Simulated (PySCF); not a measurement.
# $^{19}$F chemical shifts

One averaged value for each set of equivalent atoms, no solvent, one computed conformer, relativity neglected. Shieldings: GIAO PBE0/pcSseg-1; GFN2-xTB geometry; PySCF 2.14.0 with density-fitted response routines.

Shieldings were converted by a linear fit to measured shifts: $^{19}$F (scatter 6.0 ppm rms, 7.0 ppm with the 5 outliers that the fit left out vs CFCl3, solution or neat liquid, with a term for F on sp3 carbon). A few per cent of atoms miss by over 2 rms, more outside the fitted compound classes.

Task: Give the $^{19}$F shifts of `CC[C@H](C#N)C(F)F`.

Result: 
| compound | environment | δ (ppm) |
| --- | --- | --- |
| [CH3:1][CH2:2][C@H:3]([C:4]#[N:5])[CH:6]([F:7])[F:8] | F8: fluorine of a CF2 group | -119.0 |
| [CH3:1][CH2:2][C@H:3]([C:4]#[N:5])[CH:6]([F:7])[F:8] | F7: fluorine of a CF2 group | -125.3 |

Task: Match the shifts -124.3, -132.3, -192.2 ppm to `CCP1CCC(F)CC1`, `C/C=C/C=C(\F)S(=O)(=O)O`, `Fc1ccc(Cl)c2ccccc12`.

Result: -124.3: Fc1ccc(Cl)c2ccccc12 (aryl fluorine); -132.3: C/C=C/C=C(\F)S(=O)(=O)O (vinylic fluorine); -192.2: CCP1CCC(F)CC1 (fluorine on an sp3 carbon).

Timing: 4 timed runs behind this (PBE0/pcSseg-1 NMR shielding; inputs of 15 to 23 atoms) took 39 to 86 s of wall time each, on one thread of various Arm Neoverse and Intel Xeon processors (where recorded). Some hosts were shared with other jobs, which can slow a run.
